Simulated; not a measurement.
Abridged output of a molecular run:

```
Functional definition: HF
1141 factors; integrals over basis functions are off by at most 1.0e-3 eV
mean field evaluation 1: about -131216.3784 eV, gradient 2.5e1 eV
mean field evaluation 2: about -131216.4005 eV, gradient 2.5e1 eV
mean field evaluation 4: about -131218.3112 eV, gradient 3.1e0 eV
mean field evaluation 8: about -131218.3407 eV, gradient 1.6e-4 eV
mean field -131218.34070548 eV, -4822.1850779405 hartree, gradient 8.4e-6 eV, S^2 0.000000; 0 other end points of the search recorded, 0 dependent functions left out
24 core orbitals not correlated: weight in the atoms' cores, before any rotation towards them, 1.000 or more for the frozen orbitals, at most 0.000 for the correlated occupied ones
reference -131218.34070548 eV, -4822.1850779405 hartree; 22, 22 occupied and 70, 70 virtual orbitals, 1141 factors
second order -19.67984321 eV of doubles, -0.00000000 eV of singles
cycle   1  -19.70007986 eV  change   -2.0e-2 eV  update   1.0e-1
cycle   2  -20.24909194 eV  change   -5.5e-1 eV  update   3.0e-2
cycle   3  -20.32411477 eV  change   -7.5e-2 eV  update   1.4e-2
cycle   4  -20.31717025 eV  change    6.9e-3 eV  update   3.4e-3
cycle   5  -20.31646789 eV  change    7.0e-4 eV  update   1.2e-3
cycle   6  -20.31618961 eV  change    2.8e-4 eV  update   4.5e-4
cycle   7  -20.31596462 eV  change    2.2e-4 eV  update   1.3e-4
cycle   8  -20.31604172 eV  change   -7.7e-5 eV  update   4.8e-5
cycle   9  -20.31604100 eV  change    7.2e-7 eV  update   1.5e-5
perturbative correction -0.58500215 eV, -0.0214984326 hartree
Total energy: -131239.24174863 eV, -4822.9531771092 hartree
```

Its atoms:

Z-matrix (Å, degrees):
```
C
Ga 1 1.950
H 1 1.090 2 111.3
H 1 1.092 2 109.3 3 120.9
H 1 1.092 2 109.3 3 -120.9
Cl 2 2.155 1 119.3 3 179.8
Se 2 2.319 1 125.9 3 -0.2
H 7 1.468 2 91.8 1 -180.0
```

(1) Which basis set was used?
A. def2-TZVPPD
B. cc-pV(Q+d)Z
C. def2-SVP
D. def2-SVPD

(2) Write the keys of the input that set method, charge and spin (a neutral closed shell needs none for the last two).

Results:

(1) C. It gives 116 functions.

(2) 
```yaml
correlation: {method: ccsd_t}
```

Wall-clock times of runs on this molecule (8 atoms): CCSD(T)/def2-SVP single point, 5.5 s; CCSD(T)/def2-TZVPP single point, 88 s. They ran on 4 threads of Intel Xeon Platinum 8488C. The hosts were shared, so the times are rough. The program was a development build.
